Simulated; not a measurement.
Reactions of CH4BN (`BN=C`).

Calculated with an electronic-structure code (gas phase, PBE0-D4/def2-TZVP geometries, no zero-point term in ΔE). CCSD(T)/CBS adds triple-zeta CCSD(T) − MP2 to the extrapolated MP2 energy (def2 sets, frozen cores). This one scheme is used for every species, atoms too. No spin–orbit coupling; open shells (•) take unrestricted orbitals. Spin–orbit coupling would lower the free atoms: a little for B, C. def2 core potentials past Kr. Bonds to Sb, Se are less sure, by a few kJ/mol each and by 10 to 20 or more in all where they break to atoms, as the def2 sets lack core-valence functions. Scalar relativity is left out up to krypton. One conformer a species, not always the lowest.

Order these by ΔE at CCSD(T)/CBS, lowest first. (Best estimate.)
A. `BN=C` + `SC[SiH2][SbH2]` → `BCS` + `C=N[SiH2][SbH2]`
B. `BN=C` + `BN` → `BNB` + `C=N`
C. `BN=C` + `C=C[SiH2][SiH3]` → `BC(=C)[SiH2][SiH3]` + `C=N`
D. `BN=C` + `B[SeH]` → `C=NB[SeH]` + BH₃
E. `BN=C` + `FC#CF` → `C=NBF` + `C#CF`
F. `BN=C` + `CC(O)F` → `BOC(C)F` + `C=N`
G. `BN=C` → B• + C• + 4 H• + N•

E (-280.6 kJ/mol), F (-19.2 kJ/mol), B (+14.4 kJ/mol), D (+43.1 kJ/mol), A (+80.1 kJ/mol), C (+92.8 kJ/mol), G (+2654.0 kJ/mol).

Largest T1 diagnostic: 0.016, for `BN=C`.

Wall times of runs on species here (4 to 14 atoms): PBE0-D4/def2-TZVP relaxation (17 runs), 2 to 80 s each; PBE0-D4/def2-TZVP vibrational analysis (13 runs), 3.5 s to 3.9 min each. They ran on 2 to 4 threads of various AMD EPYC, Arm Neoverse and Intel Xeon processors (where recorded). Some hosts were shared, and the program was a development build.
